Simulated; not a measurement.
`CCBCN` + `NC(N)O` → `CNC(N)O` + `CBCN`  (substitution at a C–C bond)

Computed with an electronic-structure code on PBE0-D4/def2-TZVP structures; ΔE is electronic, products minus reactants. CCSD(T)/CBS is the MP2 limit (def2-TZVPP, def2-QZVPP) plus CCSD(T) − MP2 in def2-TZVPP, frozen cores. Functionals use def2-TZVPP. Each species was taken in one conformer, which may not be the lowest.

```tsv
species	r2SCAN-D4 energy (Eh)
`CCBCN`	-199.87377
`NC(N)O`	-226.41884
`CNC(N)O`	-265.71329
`CBCN`	-160.57422
```

Task: Work out ΔE.

Result: ΔE = (-265.71329) + (-160.57422) − (-199.87377) − (-226.41884) = 0.00510 Eh = +13.4 kJ/mol. CCSD(T)/CBS gives +15.5 kJ/mol.

Largest T1 diagnostic among the species: 0.010.

In def2-TZVPP, CCSD(T) changes the Hartree–Fock value by +4.5 kJ/mol (the triples alone add +0.1 kJ/mol) and MP2 changes it by +6.4 kJ/mol.

Wall times of runs on species here: CCSD(T)/def2-TZVPP single point (4 runs), 63 s to 16 min each. They ran on 2 to 4 threads of various AMD EPYC, Arm Neoverse and Intel Xeon processors. Shared hosts; development build.
